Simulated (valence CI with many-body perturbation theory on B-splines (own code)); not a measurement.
**Energy levels of Db LXXII**

Level of theory: relativistic CI+MBPT: six valence electrons over a frozen Dirac-Fock core [Ar] 3d10, radial functions for each j: 9 s, 9 p, 8 d, 6 f, 3 g, 1 h, with the one-electron correlation potential Σ1 (screened to all orders), the two-electron term Σ2, the three-electron term Σ3, Breit, model QED; selected single and double excitations, second order for the rest, scaled by the run's own slope (own B-spline code, finite nucleus).

No measured spectrum was set against this ion. As an estimate, large intervals hold to a few tenths of a per cent, small ones and those within an open d or f shell to about a per cent. Among the levels kept, up to 690 cm⁻¹ of a level comes from second order outside the variational space, and about a tenth of that is noise between levels of different J, which matters for small intervals.

Levels 1 to 40 of 40, with energies above the lowest level, (4s^2 4p1/2^2 4p3/2^2) J=2. "Leading %" is the weight of the configuration and term that name the level; weights of strongly mixed levels are sums over their largest components and can fall short, so below about 35 % the name and the second component can differ from the true leading terms, or belong to a minority configuration. In the jj column 3d3/2^4 stands for four electrons in 3d with j = 3/2. Lifetimes count E1, E2, E3, M1 and M2 decay at the calculated energies, and are blank where another channel may lead or the interval is too uncertain; long ones can be off by a factor of two.

| No. | Configuration | Term | J | E (eV) | Leading % | Leading jj | Lifetime | g |
| --- | --- | --- | --- | --- | --- | --- | --- | --- |
| 1 | 4s²4p⁴ | ³P | 2 | 0.00 | 67 | 4s^2 4p1/2^2 4p3/2^2 (100 %) |  | 1.325 |
| 2 | 4s²4p⁴ | ¹S | 0 | 14.66 | 65 | 4s^2 4p1/2^2 4p3/2^2 (100 %) | 87.8 ms |  |
| 3 | 4s²4p³4d | ³D° | 2 | 270.34 | 33 | 4s^2 4p1/2^2 4p3/2 4d3/2 (100 %) | 22.5 ps | 1.045 |
| 4 | 4s²4p³4d | ³P° | 0 | 275.41 | 65 | 4s^2 4p1/2^2 4p3/2 4d3/2 (100 %) | 9.26 s |  |
| 5 | 4s²4p³4d | ³D° | 1 | 276.97 | 35 | 4s^2 4p1/2^2 4p3/2 4d3/2 (99 %) | 9.58 ps | 1.081 |
| 6 | 4s²4p³4d | ³F° | 3 | 277.28 | 27 | 4s^2 4p1/2^2 4p3/2 4d3/2 (99 %) | 72.6 ps | 1.070 |
| 7 | 4s²4p³4d | ³F° | 4 | 394.93 | 52 | 4s^2 4p1/2^2 4p3/2 4d5/2 (100 %) | 103 ns | 1.243 |
| 8 | 4s²4p³4d | ³D° | 2 | 402.97 | 34 | 4s^2 4p1/2^2 4p3/2 4d5/2 (99 %) | 1.05 ps | 1.217 |
| 9 | 4s²4p³4d | ³D° | 3 | 418.99 | 46 | 4s^2 4p1/2^2 4p3/2 4d5/2 (99 %) | 375 fs | 1.215 |
| 10 | 4s²4p³4d | ³D° | 1 | 425.71 | 32 | 4s^2 4p1/2^2 4p3/2 4d5/2 (99 %) | 594 fs | 1.066 |
| 11 | 4s²4p²4d² | ³F | 2 | 546.12 | 41 | 4s^2 4p1/2^2 4d3/2^2 (100 %) | 8.00 ps | 0.772 |
| 12 | 4s²4p²4d² | ³P | 0 | 561.81 | 59 | 4s^2 4p1/2^2 4d3/2^2 (99 %) | 6.34 ps |  |
| 13 | 4s²4p⁴ | ³P | 1 | 640.42 | 99 | 4s^2 4p1/2 4p3/2^3 (99 %) | 312 ps | 1.489 |
| 14 | 4s²4p⁴ | ¹D | 2 | 646.50 | 66 | 4s^2 4p1/2 4p3/2^3 (98 %) | 230 ps | 1.147 |
| 15 | 4s²4p²4d² | ³F | 3 | 675.84 | 31 | 4s^2 4p1/2^2 4d3/2 4d5/2 (91 %) | 1.01 ps | 1.067 |
| 16 | 4s²4p²4d² | ¹G | 4 | 678.97 | 20 | 4s^2 4p1/2^2 4d3/2 4d5/2 (78 %) | 2.31 ps | 1.035 |
| 17 | 4s²4p²4d² | ³F | 2 | 682.87 | 20 | 4s^2 4p1/2^2 4d3/2 4d5/2 (93 %) | 762 fs | 1.137 |
| 18 | 4s²4p²4d² | ³P | 1 | 687.59 | 38 | 4s^2 4p1/2^2 4d3/2 4d5/2 (99 %) | 626 fs | 1.498 |
| 19 | 4s²4p³4f | ³F | 3 | 703.24 | 30 | 4s^2 4p1/2^2 4p3/2 4f5/2 (91 %) | 578 fs | 0.982 |
| 20 | 4s²4p³4f | ³F | 2 | 709.14 | 36 | 4s^2 4p1/2^2 4p3/2 4f5/2 (93 %) | 691 fs | 0.919 |
| 21 | 4s²4p³4f | ³D | 1 | 711.38 | 59 | 4s^2 4p1/2^2 4p3/2 4f5/2 (99 %) | 807 fs | 0.483 |
| 22 | 4s²4p³4f | ³G | 4 | 717.71 | 24 | 4s^2 4p1/2^2 4p3/2 4f5/2 (73 %) | 384 fs | 1.066 |
| 23 | 4s²4p³4f | ³G | 5 | 746.14 | 52 | 4s^2 4p1/2^2 4p3/2 4f7/2 (100 %) | 1.40 ps | 1.192 |
| 24 | 4s²4p³4f | ³F | 3 | 746.53 | 33 | 4s^2 4p1/2^2 4p3/2 4f7/2 (99 %) | 1.54 ps | 1.144 |
| 25 | 4s²4p³4f | ³F | 4 | 748.20 | 44 | 4s^2 4p1/2^2 4p3/2 4f7/2 (88 %) | 1.53 ps | 1.150 |
| 26 | 4s²4p³4f | ¹D | 2 | 759.17 | 28 | 4s^2 4p1/2^2 4p3/2 4f7/2 (97 %) | 1.56 ps | 1.044 |
| 27 | 4s²4p²4d² | ³F | 4 | 819.17 | 32 | 4s^2 4p1/2^2 4d5/2^2 (94 %) | 303 fs | 1.175 |
| 28 | 4s²4p²4d² | ³P | 2 | 822.73 | 22 | 4s^2 4p1/2^2 4d5/2^2 (97 %) | 323 fs | 1.187 |
| 29 | 4s²4p²4d² | ³P | 0 | 836.53 | 62 | 4s^2 4p1/2^2 4d5/2^2 (99 %) | 325 fs |  |
| 30 | 4s4p⁵ | ³P° | 2 | 838.21 | 94 | 4s 4p1/2^2 4p3/2^3 (94 %) | 143 fs | 1.480 |
| 31 | 4s4p⁵ | ¹P° | 1 | 858.46 | 55 | 4s 4p1/2^2 4p3/2^3 (86 %) | 76.2 fs | 1.173 |
| 32 | 4s²4p³4d | ³F° | 2 | 903.13 | 44 | 4s^2 4p1/2 4p3/2^2 4d3/2 (99 %) | 38.2 ps | 1.027 |
| 33 | 4s²4p³4d | ⁵D° | 1 | 903.58 | 43 | 4s^2 4p1/2 4p3/2^2 4d3/2 (97 %) | 822 fs | 1.018 |
| 34 | 4s²4p³4d | ⁵D° | 0 | 904.82 | 55 | 4s^2 4p1/2 4p3/2^2 4d3/2 (99 %) | 10.8 ps |  |
| 35 | 4s²4p³4d | ³G° | 3 | 909.49 | 36 | 4s^2 4p1/2 4p3/2^2 4d3/2 (98 %) | 3.49 ps | 1.058 |
| 36 | 4s²4p³4d | ³G° | 4 | 914.63 | 50 | 4s^2 4p1/2 4p3/2^2 4d3/2 (99 %) | 515 ps | 1.039 |
| 37 | 4s²4p³4d | ³F° | 2 | 924.96 | 69 | 4s^2 4p1/2 4p3/2^2 4d3/2 (99 %) | 906 fs | 0.791 |
| 38 | 4s²4p³4d | ³D° | 3 | 938.06 | 34 | 4s^2 4p1/2 4p3/2^2 4d3/2 (98 %) | 46.7 fs | 1.159 |
| 39 | 4s²4p³4d | ³D° | 2 | 941.04 | 33 | 4s^2 4p1/2 4p3/2^2 4d3/2 (94 %) | 38.4 fs | 1.237 |
| 40 | 4s²4p³4d | ³P° | 1 | 944.25 | 39 | 4s^2 4p1/2 4p3/2^2 4d3/2 (91 %) | 31.4 fs | 1.528 |

The ionisation energy to 4s²4p³ ²P°3/2 of the next ion comes out as 5448.7 eV (NIST: 5450 ± 60 eV (theoretical)). All 40 levels together are meant to be complete up to 951.22 eV.

Timing: the run behind this took 11 min on one thread of Intel Xeon at 2.3 GHz. The host was shared with other jobs.
